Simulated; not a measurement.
The numbers below are computed, except where a source is named.
No, configuration [Rn] 5f14 7s2 (the NIST ground configuration).

Code: a radial shooting solver on a logarithmic mesh with Libxc functionals. Model: scalar-relativistic Kohn-Sham, LDA (Slater exchange, Perdew-Wang correlation), spin-unpolarised, spherical densities, finite nucleus; Fermi nuclear charge, rms radius 5.9 fm (estimated from 0.836 A^(1/3) + 0.57 fm).

Energy parts (eV):
| part | energy |
|---|---|
| total | -993875.83 |
| kinetic | 1227705.74 |
| electron-nucleus | -2571373.38 |
| Hartree | 364877.37 |
| exchange-correlation | -15085.56 |

Orbitals (lengths in bohr, moments of r in powers of bohr):
orbital  occ.  eigenvalue (eV)      <r^2>      <r>
1s          2        -149830.6  0.0001929  0.01162
2s          2        -29192.74   0.002841  0.04873
2p          6        -23251.46   0.002707  0.04692
3s          2        -7601.684    0.01827   0.1262
3p          6        -5990.048    0.02053   0.1329
3d         10        -4807.792    0.01727   0.1216
4s          2        -2043.796    0.08254   0.2704
4p          6        -1519.662    0.09953   0.2961
4d         10        -1069.421     0.1074   0.3058
4f         14        -619.6064     0.1006   0.2946
5s          2        -472.2140     0.3324   0.5452
5p          6        -302.4074     0.4329   0.6209
5d         10        -146.5878     0.5823   0.7159
5f         14          -5.9931      1.413    1.060
6s          2         -63.9646      1.627    1.206
6p          6         -25.8991      2.782    1.566
7s          2          -4.3313      15.79    3.717

The highest occupied level is 7s at -4.331 eV. The density falls to 0.001 e/bohr^3 at r = 4.93 bohr. Summed over all electrons, <r^2> = 83.98 bohr^2, which gives a Langevin (diamagnetic) susceptibility term of -66.5 x 10^-6 cm^3/mol.

The run behind this needed 2 s on one thread (processor not recorded).
